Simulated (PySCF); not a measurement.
## Dipole response of Po⁺ (polonium, charge +1)

[Xe] 4f14 5d10 6s2 6p3, high-spin 4S determinant. Calculation: PySCF 2.14, in aug-cc-pwCVTZ-DK3 (11s10p8d5f1g, 125 functions); the spin-free X2C one-electron Hamiltonian (Gaussian nucleus). Coupled (time-dependent) response in atomic units; α is the mean over directions.

| method | mean α (bohr³) | C₆ (like pair) | S(−4) |
| --- | --- | --- | --- |
| UHF | 25.06 | 244.6 | 123.4 |

S(−4) is the Cauchy moment in α(ω) = α(0) + S(−4) ω² + …

α(iu) at UHF:

```
u (hartree)  α(iu) (bohr³)
          0          25.06
     0.0500          24.75
      0.100          23.89
      0.200          21.08
      0.300          17.81
      0.500          12.37
      0.750          8.263
       1.00          5.972
       1.50          3.686
       2.00          2.583
       3.00          1.512
       5.00         0.7072
```

A single London oscillator, α(iu) = α/(1 + u²/ω²), gives C₆ = (3/4) ω α². Matching the computed C₆ needs ω = 4 × 244.6 / (3 × 25.06²) = 0.519 hartree.

For an ion, C₆ is the dispersion term alone; charge-induced terms of lower order in 1/R come first.

Spin-orbit coupling, which splits the p, d and f shells strongly at this Z, is absent. Spin-orbit coupling is strong in this species (close to jj coupling), so the high-spin LS determinant is a model state, not a physical level.
